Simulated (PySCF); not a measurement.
**[La(CO)2]3+ at several levels of theory**

Computed with PySCF 2.14.0 (density fitting, no spin-orbit coupling) at the geometry relaxed with BP86:

```xyz
5
[La(CO)2]3+ (singlet)
La    0.0088    1.2287    0.0000
C    -0.0016   -0.2184    2.3613
O    -0.0057   -0.7953    3.3302
C    -0.0016   -0.2184   -2.3613
O    -0.0057   -0.7953   -3.3302
```

```tsv
level	basis	state	HOMO (eV)	gap (eV)	charge on La1 (e)	population of f-type functions on La1 (polarisation alone where 4f lies in the core)	dipole about the centre of mass (D)	largest force component (eV/Å)
BP86	La lcecp-1-SVP with ECP46, C def2-SVP, O def2-SVP	singlet	-25.20	4.97	2.41	0.01	2.38	0.00
BP86	La lcecp-1-TZVP with ECP46, C def2-TZVP, O def2-TZVP	singlet	-25.08	4.93	2.46	0.02	2.34	0.59
BP86	La x2c-SVPall, C x2c-SVPall, O x2c-SVPall	singlet	-25.24	4.74	2.37	0.05	2.28	0.26
```

In the lcecp rows the 4f levels are missing from HOMO and gap, and the state counts the valence alone.

Charges are Mulliken's, which hang on the basis. The relaxation used the grid (50, 194), these runs (75, 302) or, all-electron (x2c bases, spin-free X2C Hamiltonian), (99, 590).

Task: Order these levels, in the first row's basis, by the HOMO–LUMO gap they give here, smallest first.
A. PBE0
B. TPSS
C. wB97X
D. PBE

Result: D (4.89 eV), B (5.25 eV), A (7.42 eV), C (12.21 eV).

Task: And their other results?

Result: 
```tsv
level	state	HOMO (eV)	gap (eV)	charge on La1 (e)	population of f-type functions on La1 (polarisation alone where 4f lies in the core)	dipole about the centre of mass (D)	largest force component (eV/Å)
TPSS	singlet	-25.24	5.25	2.45	0.01	2.52	0.36
PBE	singlet	-25.08	4.89	2.39	0.01	2.33	0.06
PBE0	singlet	-26.81	7.42	2.48	0.02	2.82	1.83
wB97X	singlet	-29.29	12.21	2.53	0.02	3.10	1.99
```

In the first row's basis the gap widens with exact exchange: 4.9 to 5.3 eV for PBE, BP86, TPSS (none); 7.4 eV for PBE0 (a fixed share); 12.2 eV for wB97X (rising or full at long range).

No frequency check is given that shows the relaxed geometry to be a minimum, and it was reached by following one of several unstable modes of a saddle point.

Time and hardware: 7 timed runs behind this (inputs of 5 atoms) needed 3.1 to 20 s of wall time each (median 4.7 s), on 2 threads of Arm Neoverse V1. The hosts were shared, so the times are rough.
